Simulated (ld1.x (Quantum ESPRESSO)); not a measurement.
## No (Z = 102), PAW: configuration errors across variants

ld1.x (Quantum ESPRESSO) 7.5 input, shortened:

```
&input
   title='No', zed=102., rel=1, dft='PBESOL', iswitch=3,
   config='[Rn] 5f14 6d0 7s1.75 7p0.25'
 /
 &inputp
   pseudotype=3, lpaw=.true., tm=.true., lloc=-1, rcloc=1.05,
   nlcc=.true., rcore=0.85,
   which_augfun='GAUSS', rmatch_augfun=1.15
 /
8
6S  1  0   2.00   0.00  1.80  2.00  0.0
7S  2  0   1.75   0.00  1.80  2.00  0.0
6P  2  1   6.00   0.00  2.30  2.55  0.0
7P  3  1   0.25   0.00  2.30  2.55  0.0
6D  3  2   0.00   0.00  2.35  3.05  0.0
6D  3  2   0.00   1.25  2.35  3.05  0.0
5F  4  3  14.00   0.00  1.20  1.30  0.0
5F  4  3   0.00  -0.10  1.20  1.30  0.0
 &test
   configts(1)='5f14 6s2 6p6 6d0 7s1.75 7p0.25'
 /
```

All-electron excitation energies from the reference (eV): (1) 5f14 6s2 6p6 6d0 7s2 7p0 -0.860; (2) 5f14 6s2 6p6 6d0 7s1 7p0 6.041; (3) 5f14 6s2 6p6 6d0 7s0 7p0 18.882; (4) 5f14 6s1 6p6 6d0 7s2 7p0 69.282; (5) 5f13 6s2 6p6 6d0 7s2 7p0 11.447.

The overlap operator is not positive definite (basis up to 400 Ry) in “base”, “waves 6d (bound): rcut 1.80, rcutus 1.90 bohr; 6d channel at 1.25 Ry: rcut 1.80, rcutus 1.90 bohr”, “waves 6d (bound): rcut 2.20, rcutus 2.34 bohr; 6d channel at 1.25 Ry: rcut 2.20, rcutus 2.34 bohr”, “waves 6d (bound): rcut 2.34, rcutus 2.48 bohr; 6d channel at 1.25 Ry: rcut 2.34, rcutus 2.48 bohr”, “waves 6d (bound): rcut 2.35, rcutus 2.80 bohr; 6d channel at 1.25 Ry: rcut 2.35, rcutus 2.80 bohr”, “waves 6d (bound): rcut 2.35, rcutus 3.06 bohr; 6d channel at 1.25 Ry: rcut 2.35, rcutus 3.06 bohr”, “waves 6d (bound): rcut 2.35, rcutus 3.48 bohr; 6d channel at 1.25 Ry: rcut 2.35, rcutus 3.48 bohr”, “waves 6d (bound): rcut 2.35, rcutus 3.72 bohr; 6d channel at 1.25 Ry: rcut 2.35, rcutus 3.72 bohr”, “waves 6d (bound): rcut 2.35, rcutus 4.34 bohr; 6d channel at 1.25 Ry: rcut 2.35, rcutus 4.34 bohr”, “waves 6d (bound): rcut 2.35, rcutus 4.52 bohr; 6d channel at 1.25 Ry: rcut 2.35, rcutus 4.52 bohr”. Such files are unfit for use, however small their errors in these radial tests.

Tests that are not counted but printed errors over 1 eV. “base”: 5f13 6s2 6p6 6d1 7s1 7p0 (solver errors, printed error -3.9 eV); 5f13 6s2 6p6 6d1 7s2 7p0 (solver errors, printed error -3.2 eV). “waves 6d (bound): rcut 2.35, rcutus 2.80 bohr; 6d channel at 1.25 Ry: rcut 2.35, rcutus 2.80 bohr”: 5f13 6s2 6p6 6d1 7s1 7p0 (solver errors, printed error -3.9 eV). “waves 6d (bound): rcut 2.35, rcutus 3.06 bohr; 6d channel at 1.25 Ry: rcut 2.35, rcutus 3.06 bohr”: 5f13 6s2 6p6 6d1 7s1 7p0 (solver errors, printed error -3.9 eV); 5f13 6s2 6p6 6d1 7s2 7p0 (solver errors, printed error -3.2 eV). “waves 6d (bound): rcut 2.35, rcutus 3.48 bohr; 6d channel at 1.25 Ry: rcut 2.35, rcutus 3.48 bohr”: 5f13 6s2 6p6 6d1 7s1 7p0 (solver errors, printed error -3.9 eV); 5f13 6s2 6p6 6d1 7s2 7p0 (solver errors, printed error -3.2 eV). “waves 6d (bound): rcut 2.35, rcutus 4.52 bohr; 6d channel at 1.25 Ry: rcut 2.35, rcutus 4.52 bohr”: 5f13 6s2 6p6 6d1 7s1 7p0 (solver errors, printed error +8.1 eV).

A true bound ghost makes a file unfit for plane-wave use even where its test errors are small: the radial tests pick states by their node count and pass the ghost by. Where a test does run into it, the solver fails or the error is huge.

Errors AE − PS in meV (a dash: test not solved or not reliable):

| change | (1) | (2) | (3) | (4) | (5) | bound ghosts |
| --- | --- | --- | --- | --- | --- | --- |
| base | +0.4 | -5.7 | -18 | -130 | +21 | s (p, d not tested, overlap not positive) |
| waves 6d (bound): rcut 1.80, rcutus 1.90 bohr; 6d channel at 1.25 Ry: rcut 1.80, rcutus 1.90 bohr | +0.4 | -5.7 | -18 | -130 | +21 | s (p not tested, overlap not positive) |
| waves 6d (bound): rcut 2.20, rcutus 2.34 bohr; 6d channel at 1.25 Ry: rcut 2.20, rcutus 2.34 bohr | +0.4 | -5.7 | -18 | -130 | +21 | s (p not tested, overlap not positive) |
| waves 6d (bound): rcut 2.34, rcutus 2.48 bohr; 6d channel at 1.25 Ry: rcut 2.34, rcutus 2.48 bohr | +0.4 | -5.7 | -18 | -130 | +21 | s (p not tested, overlap not positive) |
| waves 6d (bound): rcut 2.35, rcutus 2.80 bohr; 6d channel at 1.25 Ry: rcut 2.35, rcutus 2.80 bohr | +0.4 | -5.6 | -18 | -130 | +21 | s, d (p not tested, overlap not positive) |
| waves 6d (bound): rcut 2.35, rcutus 3.06 bohr; 6d channel at 1.25 Ry: rcut 2.35, rcutus 3.06 bohr | +0.4 | -5.7 | -18 | -130 | +21 | s (p, d not tested, overlap not positive) |
| waves 6d (bound): rcut 2.35, rcutus 3.48 bohr; 6d channel at 1.25 Ry: rcut 2.35, rcutus 3.48 bohr | +0.4 | -5.7 | -18 | -130 | +21 | s (p, d not tested, overlap not positive) |
| waves 6d (bound): rcut 2.35, rcutus 3.72 bohr; 6d channel at 1.25 Ry: rcut 2.35, rcutus 3.72 bohr | +0.4 | -5.7 | -18 | – | – | s, d (p not tested, overlap not positive) |
| waves 6d (bound): rcut 2.35, rcutus 4.34 bohr; 6d channel at 1.25 Ry: rcut 2.35, rcutus 4.34 bohr | +0.4 | -5.7 | -18 | – | – | s, d (p not tested, overlap not positive) |
| waves 6d (bound): rcut 2.35, rcutus 4.52 bohr; 6d channel at 1.25 Ry: rcut 2.35, rcutus 4.52 bohr | +0.4 | -5.7 | -18 | -130 | +20 | s, d (p not tested, overlap not positive) |

Task: Give the same row for: waves 6d (bound): rcut 2.35, rcutus 4.06 bohr; 6d channel at 1.25 Ry: rcut 2.35, rcutus 4.06 bohr.

Result: +0.4, -5.8, -18, –, –; bound ghosts: s, d (p not tested, overlap not positive). Its overlap operator is not positive definite in a basis up to 400 Ry (lowest eigenvalue p -0.54), so the file is unfit for use: the generalised eigenproblem breaks down once the basis is large enough, and its test numbers describe a broken file.

Timing: 11 timed runs behind this needed 3 to 7.2 s of wall time each (median 4.6 s), on one thread (processor not recorded).
